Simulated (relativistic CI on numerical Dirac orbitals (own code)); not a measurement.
## Sensitivity of the levels of Ra¹⁰⁺ to α and to the nuclear radius

Computed by Dirac-Coulomb-Breit CI, KLI orbitals optimised for each configuration, derivatives by finite differences, unscaled Slater integrals, QED left out (own radial code, finite nucleus).

Configurations in the expansion (outside the closed core [Xe] 4f14): 5d10, 5d9 6s, 5d9 5f, 5d9 6p. Double excitations out of closed p, d and f shells are left out; levels of such configurations are missing from the list, as are those of other unlisted configurations, and high levels can miss mixing partners.

With x = (α/α₀)² − 1 an excitation energy changes as ω = ω₀ + qx; K = 2q/ω₀ is the relative enhancement. Terms are leading LS components, so labels can repeat. The field-shift factor is F = δν/δ⟨r²⟩ for the transition from the lowest level.

Lowest level 5d10 1S_0.

```tsv
Level	ω₀ (cm⁻¹)	q (cm⁻¹)	K	F (GHz/fm²)
5d9 6s 3D_3	383751	-202600	-1.06	504
5d9 6s 3D_2	390208	-198500	-1.02	495
5d9 6s 3D_1	430454	-157100	-0.73	509
5d9 6s 1D_2	435541	-154900	-0.711	500
5d9 6p 3P°_2	532924	-165900	-0.623	83.2
5d9 6p 3F°_3	536474	-165800	-0.618	83.3
5d9 6p 3F°_2	579993	-121000	-0.417	88.4
5d9 6p 3D°_1	587088	-116100	-0.396	86.1
5d9 6p 3F°_4	609524	-59340	-0.195	45.4
5d9 6p 1D°_2	615258	-61220	-0.199	46.5
5d9 6p 1P°_1	615954	-59740	-0.194	47.1
5d9 6p 3D°_3	620860	-59030	-0.19	45.5
5d9 6p 3P°_0	645185	-17590	-0.0545	43.7
5d9 5f 3P°_0	654539	-15890	-0.0486	43
5d9 5f 3P°_1	655615	-17620	-0.0537	38.1
5d9 6p 3F°_3	659570	-13870	-0.0421	50.5
5d9 6p 3D°_1	661211	-15180	-0.0459	49.3
5d9 6p 3D°_2	665455	-14630	-0.044	45.1
5d9 5f 3P°_2	666712	-13920	-0.0418	43.3
5d9 5f 3H°_6	670658	-17480	-0.0521	37.9
5d9 5f 3H°_5	672138	-19810	-0.0589	36.8
5d9 5f 1D°_2	679791	-19600	-0.0577	37.5
5d9 5f 3F°_3	680626	-19770	-0.0581	37.5
```

At this charge transitions that keep the count of f electrons are usually good to a few per cent. Levels and lines within the n = 5 or 6 shells can be off by up to 10 % or somewhat more, and those that change n by about 2 %, since core polarisation is missing. Levels that differ in their count of f electrons can be misplaced by several ten thousand cm⁻¹, since the correlation energy of f electrons is missing or only estimated; rates across such gaps can be off by orders of magnitude.
